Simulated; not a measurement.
All-electron atom: the gadolinium ion Gd+ in [Xe] 4f7 5d1 6s0.75 6d0.25 (fractional occupations, a model configuration).

Calculated with a radial shooting solver on a logarithmic mesh with Libxc functionals: Dirac Kohn-Sham, revPBE, spin-unpolarised, spherical densities, point nucleus; open shells fill j = l - 1/2 first.

Energy parts (hartree):
total: -11280.1744
kinetic: 12302.9189
electron-nucleus: -27696.5299
Hartree: 4363.3862
exchange-correlation: -249.9496

Orbitals (lengths in bohr, moments of r in powers of bohr; <r^-3> diverges for s and p1/2; r(max) is where P^2 peaks):
orbital,occ.,eigenvalue (hartree),<r^-3>,<r^2>,<r>,r(max)
1s1/2,2,-1839.678,-,0.0006547,0.02190,0.01391
2s1/2,2,-303.8005,-,0.01021,0.09274,0.07916
2p1/2,2,-288.4414,-,0.007417,0.07746,0.05982
2p3/2,4,-262.8697,9903,0.008652,0.08430,0.06564
3s1/2,2,-67.53800,-,0.06813,0.2439,0.2244
3p1/2,2,-60.89113,-,0.06348,0.2336,0.2117
3p3/2,4,-55.64523,2099,0.07055,0.2467,0.2240
3d3/2,4,-44.18689,352.6,0.05633,0.2187,0.1780
3d5/2,6,-43.04414,313.5,0.05831,0.2228,0.1815
4s1/2,2,-13.80589,-,0.3451,0.5528,0.5160
4p1/2,2,-11.21906,-,0.3632,0.5648,0.5204
4p3/2,4,-10.05270,467.8,0.4017,0.5943,0.5465
4d3/2,4,-5.79531,66.73,0.4608,0.6302,0.5544
4d5/2,6,-5.58447,58.50,0.4761,0.6406,0.5628
4f5/2,6,-0.58556,8.234,0.9710,0.8601,0.5651
4f7/2,1,-0.55791,7.933,1.003,0.8727,0.5700
5s1/2,2,-2.08175,-,2.002,1.334,1.198
5p1/2,2,-1.37172,-,2.533,1.494,1.305
5p3/2,4,-1.21221,63.03,2.861,1.588,1.381
5d3/2,1,-0.33660,3.867,7.351,2.484,1.886
5d5/2,0,-0.32476,3.305,7.732,2.547,1.929
6s1/2,0.75,-0.35419,-,14.95,3.644,3.194
6d3/2,0.25,-0.09895,0.3889,76.48,8.222,7.343
6d5/2,0,-0.09773,0.3478,78.46,8.327,7.463

The highest occupied level is 6d3/2 at -2.693 eV. The configuration is held as typed, so some empty levels lie below it. The density falls to 0.001 e/bohr^3 at r = 4.44 bohr.

The run behind this took 0.24 s on one thread (processor not recorded).
